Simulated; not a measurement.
A set of 12 reactions (group exchange), with CCSD(T)/CBS values in kJ/mol:

```json
{"reaction": "`F/C=[CH]/[AlH2]` + `CB(F)C(N)F` → `NC(F)[B](F)[AlH2]` + `C/C=C\\F`", "ΔE": "64.5"}
{"reaction": "`OCO` + `BN[SiH3]` → `BN[SiH2]CO` + H₂O", "ΔE": "-31.3"}
{"reaction": "`C[O][InH][Cl]` + `C=C=C(C)I` → `[Cl][InH][I]` + `C=C=C(C)OC`", "ΔE": "-79.1"}
{"reaction": "`[Br][GeH2][Br]` + `CF` → `F[CH2][GeH2][Br]` + HBr", "ΔE": "102.3"}
{"reaction": "`C[O][GaH][O]C` + `FC1BO1` → `CC1(F)BO1` + `C[O][GaH][OH]`", "ΔE": "-89.2"}
{"reaction": "`N#C[Si](F)(F)Cl` + `C[S][GeH2][Cl]` → `F[Si](F)(Cl)[S][GeH2][Cl]` + `CC#N`", "ΔE": "-81.8"}
{"reaction": "`[OH][AlH][SH]` + `CCC` → `C[CH](C)[AlH][OH]` + H₂S", "ΔE": "139.3"}
{"reaction": "`FC(S)[SeH]` + `NC(=O)S` → `O=C(S)[SeH]` + `NC(F)S`", "ΔE": "24.1"}
{"reaction": "`C[SiH2][GeH2][OH]` + CH₄ → `C[SiH2][GeH2][CH3]` + H₂O", "ΔE": "31.6"}
{"reaction": "`[SiH3][SiH2][GeH2][SiH2][GeH3]` + `[SiH3][SiH2][GeH3]` → `[SiH3][SiH2][GeH2][GeH2][SiH2][SiH3]` + `[SiH3][GeH3]`", "ΔE": "-17.4"}
{"reaction": "`[OH][Ge]([OH])([F])[Cl]` + CH₄ → `[CH3][Ge]([OH])([OH])[Cl]` + H–F", "ΔE": "54.6"}
{"reaction": "`N#C[Si](F)(F)Cl` + CH₄ → `C[Si](F)(F)C#N` + HCl", "ΔE": "80.1"}
```

Isolated molecules relaxed with PBE0-D4/def2-TZVP; ΔE leaves out vibrations. CBS: MP2 limit from def2 TZ/QZ plus the TZ coupled-cluster correction, frozen cores. This one scheme is used for every species. Double bonds are as drawn, so ΔE can hold a change between cis and trans. DFT in def2-TZVPP. B3LYP here is the variant with VWN-RPA as its local correlation; programs differ in this. Elements past krypton have def2 core potentials. For Br, Ga, Ge, I, In, Se outer-core shells are correlated without core-valence functions, which leaves a few kJ/mol of doubt a bond. Scalar relativity is left out up to krypton. One conformer a species, not always the lowest. Close contacts that the SMILES don't draw, and that count in the energies: Al···N 2.15 Å in `NC(F)[B](F)[AlH2]`.

Question: Give the mean, mean absolute and largest difference (level minus CCSD(T)/CBS, kJ/mol) for: r2SCAN-D4, PBE0-D4, B3LYP-D4, ωB97M-V, B2PLYP, r2SCAN, PBE0, B3LYP, HF/def2-TZVPP, SCS-MP2/def2-TZVPP, CCSD/def2-TZVPP, SCS-MP2/def2-QZVPP, HF/CBS(def2), CCSD/CBS(def2). (Estimate.)

Answer: The calculation gave: 
```csv
level,mean,mean absolute,largest
r2SCAN-D4,2.6,5.8,15.1
PBE0-D4,-1.3,4.6,-14.9
B3LYP-D4,2.7,5.8,11.3
ωB97M-V,0.9,4.5,-11.7
B2PLYP,5.2,5.8,15.1
r2SCAN,3.3,6.3,16.3
PBE0,0.6,5.7,-16.6
B3LYP,5.9,7.7,17.7
HF/def2-TZVPP,9.9,16.4,-39.3
SCS-MP2/def2-TZVPP,4.5,4.7,11.1
CCSD/def2-TZVPP,1.7,3.3,8.8
SCS-MP2/def2-QZVPP,3.9,4.1,8.1
HF/CBS(def2),10.3,16.5,-37.1
CCSD/CBS(def2),0.5,1.7,-6.2
```

The largest T1 diagnostic in the set is 0.016, for `C[O][InH][Cl]` (customary mark 0.02).

CCSD(T)/CBS is a level of theory with its own doubt, and the functionals carry their triple-zeta basis error, so these figures describe this set and don't rank the functionals.

Wall times of runs on species here (2 to 20 atoms): PBE0-D4/def2-TZVPP single point (44 runs), 0.15 to 11 s each on 2 to 6 threads, plus one NVIDIA H100 GPU for 4 of the runs; r2SCAN-D4/def2-TZVPP single point (44 runs), 0.45 to 13 s each on 2 to 6 threads, plus one NVIDIA H100 GPU for 4 of the runs; B97M-V/def2-TZVPP single point (35 runs), 0.45 to 18 s each on 2 to 6 threads, plus one NVIDIA H100 GPU for 2 of the runs; wB97M-V/def2-TZVPP single point (44 runs), 0.55 to 29 s each on 2 to 6 threads, plus one NVIDIA H100 GPU for 4 of the runs; PBE0-D4/def2-TZVP relaxation (44 runs), 0.6 s to 4 min each on 2 to 6 threads, plus one NVIDIA H100 GPU for 6 of the runs; PBE0-D4/def2-TZVP vibrational analysis (33 runs), 0.8 s to 5.6 min each on 2 to 4 threads, plus one NVIDIA H100 GPU for one of the runs. They ran on various AMD EPYC, Arm Neoverse and Intel Xeon processors (where recorded). Some hosts and some GPUs were shared with other jobs. The program was a development build.
